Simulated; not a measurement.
All-electron atom: Fl I in [Rn] 5f14 6d10 7s2 7p2 (a chosen configuration; the ground configuration is not known).

All-electron calculation, scalar-relativistic Kohn-Sham, PBE, spin-unpolarised, spherical densities, finite nucleus; Fermi nuclear charge, rms radius 6.1 fm (estimated from 0.836 A^(1/3) + 0.57 fm). Program: a radial shooting solver on a logarithmic mesh with Libxc functionals.

Energy parts (hartree):
part                        energy
total                  -49230.8069
kinetic                 66227.1952
electron-nucleus      -132155.7662
Hartree                 17404.1952
exchange-correlation     -706.4311

Orbitals (lengths in bohr, moments of r in powers of bohr):
orbital  occ.  eigenvalue (hartree)      <r^2>      <r^4>
1s          2             -7417.038  0.0001318  5.535e-08
2s          2             -1523.708   0.001911  6.645e-06
2p          6             -1129.400   0.002035  8.417e-06
3s          2             -410.2429    0.01249  0.0002379
3p          6             -305.3377    0.01526  0.0003652
3d         10             -244.0277    0.01310  0.0002972
4s          2             -118.2920    0.05575   0.004427
4p          6             -84.38169    0.07157   0.007388
4d         10             -61.07652    0.07731   0.009011
4f         14             -39.77289    0.06955   0.008092
5s          2             -31.27309     0.2136    0.06311
5p          6             -19.94070     0.2898     0.1177
5d         10             -11.39586     0.3700     0.1993
6s          2              -5.96837     0.8673      1.048
5f         14              -3.61904     0.5238     0.4496
6p          6              -2.84991      1.366      2.688
6d         10              -0.63153      2.743      12.58
7s          2              -0.56913      5.286      42.71
7p          2              -0.11849      15.20      411.2

The highest occupied level is 7p at -3.224 eV. The electron density at the nucleus is 4.888e+07 e/bohr^3 (large components only). The density falls to 0.001 e/bohr^3 at r = 4.85 bohr.

Time and hardware: the calculation behind this needed 0.26 s on one thread (processor not recorded).
